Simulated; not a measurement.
Reactions of C₆H₁₄F₂Si (`CC(C)[Si](F)(F)C(C)C`).

Calculated with an electronic-structure code (gas phase, PBE0-D4/def2-TZVP geometries, no zero-point term in ΔE). CCSD(T)/CBS is the MP2 limit (def2-TZVPP, def2-QZVPP) plus CCSD(T) − MP2 in def2-TZVPP, frozen cores. This one scheme is used for every species, atoms too. For atomizations the MP2-based limit and the directly extrapolated one differ by several kJ/mol either way, and by 10 to 25 for some Ge, Se and Sn compounds, so smaller differences from it don't rank the levels. No spin–orbit coupling; open shells (•) take unrestricted orbitals. Spin–orbit coupling would lower the free atoms: a little for C, F, Si. Elements past krypton have def2 core potentials. Bonds to Ge, Sn, Ti are less sure, by a few kJ/mol each and by 10 to 20 or more in all where they break to atoms, as the def2 sets lack core-valence functions. Scalar relativity is left out up to krypton. Each species was taken in one conformer, which may not be the lowest.

Problem. Order these by ΔE at CCSD(T)/CBS, lowest first. (An estimate is asked.)
A. `CC(C)[Si](F)(F)C(C)C` + `[OH][Sn][SH]` → `CC(C)[O][Sn][SH]` + `CC(C)[SiH](F)F`
B. `CC(C)[Si](F)(F)C(C)C` + `CCC` → `CC(C)[Si](F)(C(C)C)C(C)C` + H–F
C. `CC(C)[Si](F)(F)C(C)C` → `CC(C)(C)C[Si](C)(F)F`
D. `CC(C)[Si](F)(F)C(C)C` + `[Cl][GeH]` → `CC(C)[SiH](F)F` + `C[CH](C)[Ge][Cl]`
E. `CC(C)[Si](F)(F)C(C)C` → 6 C• + 2 F• + 14 H• + Si•
F. `CC(C)[Si](F)(F)C(C)C` + `[OH][Ti]([OH])([OH])[OH]` → `CC(C)[O][Ti]([OH])([OH])[OH]` + `CC(C)[SiH](F)F`
G. `CC(C)[Si](F)(F)C(C)C` → `CC(C)[SiH](F)F` + `C=CC`
H. `CC(C)[Si](F)(F)C(C)C` → F₂ + `CC(C)[Si]C(C)C`

Solution. C (-31.3 kJ/mol), D (+0.1 kJ/mol), F (+50.9 kJ/mol), A (+63.3 kJ/mol), G (+136.5 kJ/mol), B (+167.1 kJ/mol), H (+1091.2 kJ/mol), E (+9339.4 kJ/mol).

Largest T1 diagnostic: 0.024, for `[OH][Ti]([OH])([OH])[OH]`.

Wall-clock times of runs on species here (2 to 32 atoms): PBE0-D4/def2-TZVPP single point (15 runs), 0.15 to 13 s each on 2 to 11 threads, plus one NVIDIA H100 GPU for 7 of the runs; PBE0-D4/def2-TZVP vibrational analysis (9 runs), 1.2 s to 3.5 min each on 2 to 4 threads, plus one NVIDIA H100 GPU for one of the runs. They ran on various AMD EPYC and Arm Neoverse processors (where recorded). Some hosts and some GPUs were shared with other jobs. The program was a development build.
